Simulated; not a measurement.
Fr3+, configuration [Hg] 6p4.

Method: scalar-relativistic Kohn-Sham, LDA (Slater exchange, Perdew-Wang correlation), spin-polarised, spherical densities, finite nucleus; open shells are filled with parallel spins first (spin-orbit coupling, left out, can overturn this in heavy ions); Fermi nuclear charge, rms radius 5.6951 fm; computed with a radial shooting solver on a logarithmic mesh with Libxc functionals.

Energy parts (eV):
total: -659435.64
kinetic: 758317.97
electron-nucleus: -1653726.28
Hartree: 247251.11
exchange-correlation: -11278.45

Orbitals (lengths in bohr, moments of r in powers of bohr; <r^-3> diverges for s and p1/2; r(max) is where P^2 peaks; r(90%) holds 90 % of the orbital's charge):
orbital  occ.  eigenvalue (eV)    r(max)  r(90%)  <r^-3>
1s up       1        -101260.5  0.008963  0.0273       -
1s down     1        -101260.5  0.008963  0.0273       -
2s up       1        -18551.23   0.05257  0.0970       -
2s down     1        -18551.19   0.05257  0.0970       -
2p up       3        -15700.71   0.04427  0.0935   37560
2p down     3        -15700.67   0.04427  0.0935   37560
3s up       1        -4597.237    0.1484   0.236       -
3s down     1        -4597.196    0.1484   0.236       -
3p up       3        -3793.482    0.1498   0.245    8911
3p down     3        -3793.437    0.1498   0.245    8911
3d up       5        -3032.364    0.1221   0.230    1039
3d down     5        -3032.321    0.1221   0.230    1039
4s up       1        -1132.716    0.3318   0.502       -
4s down     1        -1132.651    0.3318   0.502       -
4p up       3        -869.4353    0.3521   0.543    2271
4p down     3        -869.3656    0.3521   0.543    2271
4d up       5        -583.4489    0.3562   0.581   237.9
4d down     5        -583.3728    0.3562   0.581   237.9
4f up       7        -272.7747    0.3138   0.622   51.13
4f down     7        -272.6940    0.3138   0.622   51.14
5s up       1        -249.7923    0.7033    1.06       -
5s down     1        -249.6215    0.7033    1.06       -
5p up       3        -171.6483    0.7819    1.21   489.4
5p down     3        -171.4542    0.7819    1.21   489.8
5d up       5         -85.6606    0.9070    1.52   38.68
5d down     5         -85.3110    0.9063    1.51   38.92
6s up       1         -55.5061     1.561    2.42       -
6s down     1         -54.2925     1.553    2.42       -
6p up       3         -37.6946     1.866    2.95   75.42
6p down     1         -36.3639     1.861    2.98   75.45

The highest occupied level is 6p down at -36.364 eV. Spin moment in Bohr magnetons: 2. The spin density at the nucleus is -13.29 e/bohr^3 (1s -1.40, 2s 0.38, 3s 0.30, 4s -0.05, 5s -0.30, 6s -12.22). The density falls to 0.001 e/bohr^3 at r = 3.75 bohr. The electron density at the nucleus is 4.44e+06 e/bohr^3 (large components only). Summed over all electrons, <r^2> = 49.95 bohr^2, which gives a Langevin (diamagnetic) susceptibility term of -39.6 x 10^-6 cm^3/mol. For comparison, the ionisation energy in NIST's Atomic Spectra Database is 39 eV (theoretical). In exact Kohn-Sham theory the highest level is minus the ionisation energy, but local and semilocal functionals leave it too shallow, through self-interaction and a potential that decays too fast; potentials with the right tail come closer.

Time and hardware: the run behind this took 0.3 s on one thread (processor not recorded).
